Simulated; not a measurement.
## Abstraction of Br: CBrF3 + CHBrI → CF3 + CHBr2I

Species: CBrF3 (bromofluoroform) `FC(F)(F)Br`, singlet; CHBrI `Br[CH]I`, doublet; CF3 (trifluoromethyl radical) `F[C](F)F`, doublet; CHBr2I `BrC(Br)I`, singlet. A radical takes Br: the energy is the difference in strength between two C–Br bonds in different surroundings.

Shapes, held fixed at every level: PBE0-D4/def2-TZVP. Programs: an electronic-structure code. The zero-point and thermal change to 298 K, harmonic and unscaled (PBE0-D4/def2-TZVP), is +3.5 kJ/mol.

```csv
level,kind,ΔH(298 K) (kJ/mol),less CCSD(T)/def2-TZVPP
MP2/def2-SVP,perturbation theory,+30.3,-14.1
PBE-D4/def2-TZVPP,GGA,+46.5,+2.1
B3LYP-D4/def2-TZVPP,global hybrid,+44.8,+0.4
r2SCAN0-D4/def2-TZVPP,global hybrid,+51.1,+6.7
wB97M-V/def2-TZVPP,range-separated hybrid,+52.1,+7.7
B2PLYP/def2-TZVPP,double hybrid,+43.8,-0.6
CCSD(T)/def2-SVP,coupled cluster or CI,+45.5,+1.1
CCSD(T)/def2-TZVPP,coupled cluster or CI,+44.4,0.0
```

The highest level, CCSD(T)/def2-TZVPP, gives ΔH(298 K) = +44.4 kJ/mol; the levels span +30.3 to +52.1. The column of differences is taken from that level and isn't an error. No measured value is set beside it here. Spin contamination: CHBrI (⟨S²⟩ up to 0.78). Open shells run unrestricted. For atoms past krypton def2 sets carry core potentials with scalar relativity. Relativity is left out for Br. Outer-core shells of Br, I are correlated, in sets that cover them unevenly.

Time and hardware: 32 timed runs behind this (inputs of 4 to 5 atoms) took 1.1 to 51 s of wall time each (median 3.6 s), on 2 to 4 threads of Arm Neoverse V2 or Intel Xeon 6975P-C (where recorded). For example: PBE-D4/def2-TZVPP single point (4 runs), 1.1 to 1.9 s each; PBE0-D4/def2-TZVP vibrational analysis (4 runs), 20 to 51 s each. This isn't a like-for-like benchmark. Some hosts were shared with other jobs. The program was a development build.
